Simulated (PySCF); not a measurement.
Isomers of C6H6O2.

All values: B3LYP/def2-SVPD (PySCF) at GFN2-xTB geometries, gas phase, one conformer each. Core orbitals are frozen in the response; Δα² is half the sum of the squared differences of the principal polarisabilities.

Question: Rank by mean static polarisability, lowest first.
A. `[CH:1]#[C:2][CH2:3][C:4](=[C:5]=[O:6])[O:7][CH3:8]` with C2–C3–C4–C5 -88°, C3–C4–O7–C8 -173°
B. `[CH3:1][C:2](=[O:3])[c:4]1[cH:5][cH:6][o:7][cH:8]1` with C1–C2–C4–C5 0°
C. `[CH2:1]=[C:2]([C:3]#[C:4][CH3:5])[O:6][CH:7]=[O:8]` with C1–C2–O6–C7 -26°, C2–O6–C7–O8 -1°

Answer: B (11.01 Å³), A (11.41 Å³), C (12.35 Å³).

Question: Rank by dipole moment, lowest first.
A. `[CH3:1][C:2](=[O:3])[c:4]1[cH:5][cH:6][cH:7][o:8]1` with C1–C2–C4–C5 180°
B. `[CH2:1]=[C:2]([C:3]#[C:4][CH3:5])[O:6][CH:7]=[O:8]` with C1–C2–O6–C7 -26°, C2–O6–C7–O8 -1°
C. `[CH:1]#[C:2][CH2:3][C:4](=[C:5]=[O:6])[O:7][CH3:8]` with C2–C3–C4–C5 -88°, C3–C4–O7–C8 -173°
D. `[CH3:1][C:2](=[O:3])[c:4]1[cH:5][cH:6][o:7][cH:8]1` with C1–C2–C4–C5 0°

Answer: C (1.23 D), B (2.98 D), D (3.30 D), A (3.49 D).

Question: Rank by polarisability anisotropy Δα, lowest first.
A. `[CH3:1][C:2](=[O:3])[c:4]1[cH:5][cH:6][cH:7][o:8]1` with C1–C2–C4–C5 180°
B. `[CH3:1][C:2](=[O:3])[c:4]1[cH:5][cH:6][o:7][cH:8]1` with C1–C2–C4–C5 0°
C. `[CH2:1]=[C:2]([C:3]#[C:4][CH3:5])[O:6][CH:7]=[O:8]` with C1–C2–O6–C7 -26°, C2–O6–C7–O8 -1°
D. `[CH:1]#[C:2][CH2:3][C:4](=[C:5]=[O:6])[O:7][CH3:8]` with C2–C3–C4–C5 -88°, C3–C4–O7–C8 -173°

Answer: D (3.50 Å³), B (6.20 Å³), A (7.49 Å³), C (9.27 Å³).

All values together:

```json
{"SMILES": "C=C(C#CC)OC=O", "μ (D)": "2.98", "HOMO (eV)": "-6.81", "LUMO (eV)": "-1.30", "α (Å³)": "12.35", "Δα (Å³)": "9.27"}
{"SMILES": "CC(=O)c1ccoc1", "μ (D)": "3.30", "HOMO (eV)": "-6.94", "LUMO (eV)": "-1.59", "α (Å³)": "11.01", "Δα (Å³)": "6.20"}
{"SMILES": "CC(=O)c1ccco1", "μ (D)": "3.49", "HOMO (eV)": "-6.96", "LUMO (eV)": "-1.86", "α (Å³)": "11.50", "Δα (Å³)": "7.49"}
{"SMILES": "C#CCC(=C=O)OC", "μ (D)": "1.23", "HOMO (eV)": "-5.98", "LUMO (eV)": "-1.99", "α (Å³)": "11.41", "Δα (Å³)": "3.50"}
```

Conformers: `[CH2:1]=[C:2]([C:3]#[C:4][CH3:5])[O:6][CH:7]=[O:8]` with C1–C2–O6–C7 -26°, C2–O6–C7–O8 -1°; `[CH3:1][C:2](=[O:3])[c:4]1[cH:5][cH:6][o:7][cH:8]1` with C1–C2–C4–C5 0°; `[CH3:1][C:2](=[O:3])[c:4]1[cH:5][cH:6][cH:7][o:8]1` with C1–C2–C4–C5 180°; `[CH:1]#[C:2][CH2:3][C:4](=[C:5]=[O:6])[O:7][CH3:8]` with C2–C3–C4–C5 -88°, C3–C4–O7–C8 -173°.

Time and hardware: 4 timed runs behind this (TDDFT B3LYP/def2-SVPD; inputs of 14 atoms) took 24 to 44 s of wall time each, on one thread (processor not recorded).
